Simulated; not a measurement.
Rn LXXIII, 14 electrons, occupied as [Ne] 3s2 3p2. All-electron calculation, scalar-relativistic Kohn-Sham, PBE, spin-unpolarised, spherical densities, finite nucleus; Fermi nuclear charge, rms radius 5.6915 fm. Program: a radial shooting solver on a logarithmic mesh with Libxc functionals.

Normalised radial functions P(r) = r R(r), r in bohr:

r              1s
0.0008982  2.3795
0.001237   2.9686
0.001703   3.6619
0.002346   4.4487
0.00323    5.2929
0.004449   6.1198
0.006127   6.8033
0.008505   7.1691
0.01171    6.9962
0.01613    6.1609
0.02221    4.7114
0.03059    2.9684
0.04212    1.4334
0.05801    0.4804
0.08053    0.0929
0.1109     0.0093
0.1527     0.0004
0.2103     0.0000
0.2896     0.0000
0.3989     0.0000

1s: eigenvalue -105108 eV, 0 radial nodes, <r> = 0.0150 bohr, 90 % of the charge inside 0.0277 bohr.

Run time: the calculation behind this needed 0.04 s of wall time on one thread (processor not recorded).
